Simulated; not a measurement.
Reactions of `C=[CH][GeH]([NH2])[Cl]`.

Isolated molecules relaxed with PBE0-D4/def2-TZVP; ΔE leaves out vibrations. CCSD(T)/CBS adds triple-zeta CCSD(T) − MP2 to the extrapolated MP2 energy (def2 sets, frozen cores). This one scheme is used for every species, atoms too. Functionals use def2-TZVPP. B3LYP here is the variant with VWN-RPA as its local correlation; programs differ in this. Open shells (•) are unrestricted, without spin–orbit coupling. Spin–orbit coupling would lower the free atoms: a little for C, Cl; clearly for Ge. For Ge outer-core shells are correlated without core-valence functions, so the limit isn't a true one: a few kJ/mol of doubt a bond, and 10 to 20 or more in all where bonds break to atoms. Scalar relativity is left out up to krypton. Each species was taken in one conformer, which may not be the lowest.

```
                                                            reaction  PBE0-D4 (kJ/mol)  PBE-D4 (kJ/mol)  B3LYP-D4 (kJ/mol)  MP2/CBS(def2) (kJ/mol)
`C=[CH][GeH]([NH2])[Cl]` + CH₃OH → `C[O][GeH]([NH2])[Cl]` + ethylene               -33              -32                -40                     -35
                   `C=[CH][GeH]([NH2])[Cl]` → `C=CCl` + `[NH2][GeH]`               226              204                204                     242
               `C=[CH][GeH]([NH2])[Cl]` → ethylene + `[NH2][Ge][Cl]`                39               21                 12                      45
        `C=[CH][GeH]([NH2])[Cl]` + H₂ → `[NH2][GeH2][Cl]` + ethylene               -21              -18                -22                      -9
      `C=[CH][GeH]([NH2])[Cl]` + CH₃SH → `C=CSC` + `[NH2][GeH2][Cl]`                22               17                 24                      30
   `C=[CH][GeH]([NH2])[Cl]` + H–F → `[NH2][GeH]([F])[Cl]` + ethylene               -65              -66                -74                     -58
             `C=[CH][GeH]([NH2])[Cl]` → 2 C• + Cl• + Ge• + 6 H• + N•              3955             4024               3941                    4011
 `C=[CH][GeH]([NH2])[Cl]` + CH₄ → `[CH3][GeH]([NH2])[Cl]` + ethylene                 6                7                  7                       8
         `C=[CH][GeH]([NH2])[Cl]` + H₂S → `C=CS` + `[NH2][GeH2][Cl]`                33               28                 35                      43
```

Task: Give the CCSD(T)/CBS values in the same order. (Best estimate.)

Result: the program gave: -37, 226, 35, -17, 32, -63, 3956, 6, 43 kJ/mol.

Largest T1 diagnostic: 0.015, for `[NH2][GeH]`.

Wall times of runs on species here (2 to 11 atoms): PBE-D4/def2-TZVPP single point (17 runs), 0.1 to 5 s each on 2 to 4 threads; PBE0-D4/def2-TZVPP single point (17 runs), 0.05 to 7 s each on 2 to 4 threads; B3LYP-D4/def2-TZVPP single point (17 runs), 0.1 to 11 s each on 2 to 4 threads; PBE0-D4/def2-TZVP relaxation (17 runs), 0.15 s to 1.7 min each on 2 to 4 threads, plus one NVIDIA H100 GPU for one of the runs; CCSD(T)/def2-TZVPP single point (17 runs), 0.1 s to 4.8 min each on 2 to 4 threads, plus one NVIDIA H100 GPU for one of the runs; PBE0-D4/def2-TZVP vibrational analysis (15 runs), 0.15 s to 4.4 min each on 2 to 4 threads. They ran on various AMD EPYC, Arm Neoverse and Intel Xeon processors (where recorded). Some hosts and some GPUs were shared with other jobs. The program was a development build.
